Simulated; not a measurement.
A set of 12 reactions (redistribution), with CCSD(T)/CBS values in kJ/mol:

```json
{"reaction": "`BN[SiH2]O` + `O[SiH](F)[TeH]` → `B[TeH]` + `O[SiH2]N[SiH](O)F`", "ΔE": "30.4"}
{"reaction": "`[SH][In]([SH])[Cl]` + `O[SiH3]` → `[OH][In]([SH])[Cl]` + `[SiH3]S`", "ΔE": "91.9"}
{"reaction": "`[AlH2][NH][SiH2][GeH3]` + `CO[SiH2]O[SiH3]` → `CO[SiH2][GeH3]` + `[AlH2][NH][SiH2]O[SiH3]`", "ΔE": "7.1"}
{"reaction": "`CN[SiH2]O` + `C[O][GeH2][Cl]` → `CN[SiH3]` + `C[O][GeH]([OH])[Cl]`", "ΔE": "55.5"}
{"reaction": "`N[SiH](F)[CH2][AlH2]` + `C[Si](N)(Cl)Cl` → `N[SiH](F)[Si](N)(Cl)Cl` + `C[CH2][AlH2]`", "ΔE": "127.6"}
{"reaction": "`[CH3][GeH2][Se]C` + `BOC=N` → `C[Se]C=N` + `B[O][GeH2][CH3]`", "ΔE": "15.5"}
{"reaction": "`C[NH][GeH]([OH])[Cl]` + `C[SiH2]BCl` → `C[NH][GeH]([Cl])[Cl]` + `C[SiH2]BO`", "ΔE": "-76.4"}
{"reaction": "`[NH2][Sn][Cl]` + `[OH][Ga]([OH])[O][SiH3]` → `[NH2][Sn][O][SiH3]` + `[OH][Ga]([OH])[Cl]`", "ΔE": "7.9"}
{"reaction": "`BN[SiH](C)Cl` + `B[SiH2][SiH2][SiH3]` → `B[SiH2][SiH](C)Cl` + `BN[SiH2][SiH3]`", "ΔE": "40.3"}
{"reaction": "`[OH][Al]([Cl])[O][SiH3]` + `OCBF` → `O[CH2][Al]([OH])[Cl]` + `FBO[SiH3]`", "ΔE": "28.2"}
{"reaction": "`CB/C=C/[SiH3]` + `N[SiH](N)Cl` → `N[SiH](N)[SiH3]` + `CB/C=C/Cl`", "ΔE": "172.0"}
{"reaction": "`[CH3][Mo]([OH])(=[S])=[S]` + `N[SiH2]CO` → `[OH][Mo]([OH])(=[S])=[S]` + `CC[SiH2]N`", "ΔE": "-143.4"}
```

Program: an electronic-structure code. Geometries: PBE0-D4/def2-TZVP. ΔE: electronic, gas phase. CBS: MP2 limit from def2 TZ/QZ plus the TZ coupled-cluster correction, frozen cores. This one scheme is used for every species. Double bonds are as drawn, so ΔE can hold a change between cis and trans. Functionals use def2-TZVPP. B3LYP here is the variant with VWN-RPA as its local correlation; programs differ in this. Elements past krypton have def2 core potentials. For Ga, Ge, In, Mo, Se, Sn, Te outer-core shells are correlated without core-valence functions, which leaves a few kJ/mol of doubt a bond. Scalar relativity is left out up to krypton. One conformer a species, not always the lowest. Close contacts that the SMILES don't draw, and that count in the energies: Al···F 2.03 Å in `N[SiH](F)[CH2][AlH2]`; Cl···B 2.25 Å in `B[SiH2][SiH](C)Cl`.

Give the mean, mean absolute and largest difference (level minus CCSD(T)/CBS, kJ/mol) for: PBE-D4, r2SCAN-D4, PBE0-D4, B3LYP-D4, ωB97X-V, B2PLYP, PBE, PBE0, HF/def2-TZVPP, MP2/def2-TZVPP, MP2/def2-QZVPP, SCS-MP2/def2-QZVPP, HF/CBS(def2), MP2/CBS(def2). (Best estimate.)

The program gave:
```csv
level,mean,mean absolute,largest
PBE-D4,-7.6,9.6,-30.4
r2SCAN-D4,-2.5,3.7,-12.2
PBE0-D4,-3.2,6.0,-17.7
B3LYP-D4,-2.6,4.6,-14.2
ωB97X-V,-1.5,3.0,-6.4
B2PLYP,-1.5,3.1,-8.7
PBE,-7.4,9.5,-30.9
PBE0,-3.1,6.1,-17.9
HF/def2-TZVPP,6.6,9.6,32.7
MP2/def2-TZVPP,-0.1,3.5,-8.4
MP2/def2-QZVPP,0.5,3.4,-9.0
SCS-MP2/def2-QZVPP,0.3,2.7,6.3
HF/CBS(def2),6.7,9.8,33.0
MP2/CBS(def2),0.9,3.4,-8.9
```

The largest T1 diagnostic in the set is 0.025, for `[CH3][Mo]([OH])(=[S])=[S]` (customary mark 0.02).

CCSD(T)/CBS is a level of theory with its own doubt, and the functionals carry their triple-zeta basis error, so these figures describe this set and don't rank the functionals.

Wall times of runs on species here (5 to 14 atoms): PBE-D4/def2-TZVPP single point (48 runs), 1.1 to 15 s each on 2 to 4 threads, plus one NVIDIA H100 GPU for 2 of the runs; B3LYP-D4/def2-TZVPP single point (48 runs), 1.2 to 17 s each on 2 to 4 threads, plus one NVIDIA H100 GPU for 2 of the runs; wB97X-V/def2-TZVPP single point (48 runs), 3 to 19 s each on 2 to 4 threads, plus one NVIDIA H100 GPU for 2 of the runs; CCSD(T)/def2-QZVPP single point (4 runs), 6.5 s to 7.5 min each on 2 threads, plus one NVIDIA H100 GPU for 3 of the runs; PBE0-D4/def2-TZVP relaxation (48 runs), 6 s to 2.4 min each on 2 to 4 threads, plus one NVIDIA H100 GPU for 4 of the runs; PBE0-D4/def2-TZVP vibrational analysis (35 runs), 22 s to 7.1 min each on 2 to 4 threads. They ran on various AMD EPYC, Arm Neoverse and Intel Xeon processors (where recorded). Some hosts and some GPUs were shared, so the times are rough. The program was a development build.
